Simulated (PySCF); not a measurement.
PySCF was given this input:
```python
from pyscf import gto, scf, dft

mol = gto.Mole()
mol.atom = '''
    O     1.381097   -1.247634   -0.217637
    C     0.272153    0.258955    0.168123
    O    -0.979298    0.513219   -0.000943
    H    -1.520474   -0.198179   -0.417378
'''
mol.basis = '6-31g**'
mol.charge = 0
mol.spin = 1
mol.verbose = 4
mol.build()

mf = dft.UKS(mol)
mf.xc = 'blyp'
mf.kernel()
mf.analyze()
```

### Question
What does this run give for the dipole moment, total energy, number of basis functions, nuclear repulsion energy?

### Answer

The dipole moment is 4.19 D. The total energy is -188.8909 Eh and the number of basis functions is 47. The nuclear repulsion energy is 51.7847 Eh.

In this input the bond between carbon and the oxygen without hydrogen is stretched far beyond its relaxed length, so these aren't the values of the relaxed HOCO radical. They belong to the state on which the SCF converged, which isn't shown to be the lowest.
